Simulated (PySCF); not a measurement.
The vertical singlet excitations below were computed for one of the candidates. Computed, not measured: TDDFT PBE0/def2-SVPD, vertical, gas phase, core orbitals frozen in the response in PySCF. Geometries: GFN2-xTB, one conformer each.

| state | E (eV) | λ (nm) | f |
| --- | --- | --- | --- |
| S1 | 4.33 | 286.4 | 0.0069 |
| S2 | 5.31 | 233.6 | 0.0013 |
| S3 | 5.59 | 221.6 | 0.0000 |
| S4 | 6.02 | 205.9 | 0.015 |
| S5 | 6.24 | 198.6 | 0.020 |
| S6 | 6.61 | 187.7 | 0.0081 |

Triplets computed (Tamm–Dancoff): 3.65, 4.71 eV.

Question: Which candidate is it?
A. `CCC1CCCC1`
B. `C1CSSC[C@]1(C)F`
C. `C=CCC(C)(C)C`
D. `C=C(C)CC(C)C`
E. `[C@@H](C)(CC)C(C)=C`

Answer: B. Its S1, at 4.33 eV, is the lowest among the candidates; the nearest of the others has S1 at 6.69 eV. S1 is HOMO→LUMO (98%). Löwdin shares by element: HOMO sulfur 80%, carbon 12% or more; LUMO sulfur 84%, carbon 4% or more. At the same level the other candidates give, for their lowest levels:
- `CCC1CCCC1`: 8.27 eV (f 0.004); 8.38 eV (f 0.006); 8.41 eV (f 0.012); 8.66 eV (f 0.004); 8.76 eV (f 0.005); T1 8.03 eV; HOMO -8.62, LUMO 0.79 eV
- `C=CCC(C)(C)C`: 7.08 eV (f 0.059); 7.30 eV (f 0.314); 7.65 eV (f 0.003); 7.73 eV (f 0.027); 7.75 eV (f 0.035); T1 4.43 eV; HOMO -7.38, LUMO 0.33 eV
- `C=C(C)CC(C)C`: 6.69 eV (f 0.017); 7.03 eV (f 0.284); 7.42 eV (f 0.027); 7.49 eV (f 0.008); 7.88 eV (f 0.003); T1 4.38 eV; HOMO -7.06, LUMO 0.46 eV
- `C=C(C)[C@H](C)CC`: 6.72 eV (f 0.012); 7.12 eV (f 0.287); 7.38 eV (f 0.009); 7.51 eV (f 0.007); 7.63 eV (f 0.073); T1 4.40 eV; HOMO -7.06, LUMO 0.54 eV

Without π bonds the low states may be Rydberg-like; a valence basis with one diffuse set may place them up to an eV too high.

Run times: 5 timed runs behind this (TDDFT PBE0/def2-SVPD; inputs of 17 to 21 atoms) took 52 to 74 s of wall time each (median 56 s), on one thread of various Arm Neoverse and Intel Xeon processors (where recorded). Some hosts were shared with other jobs.
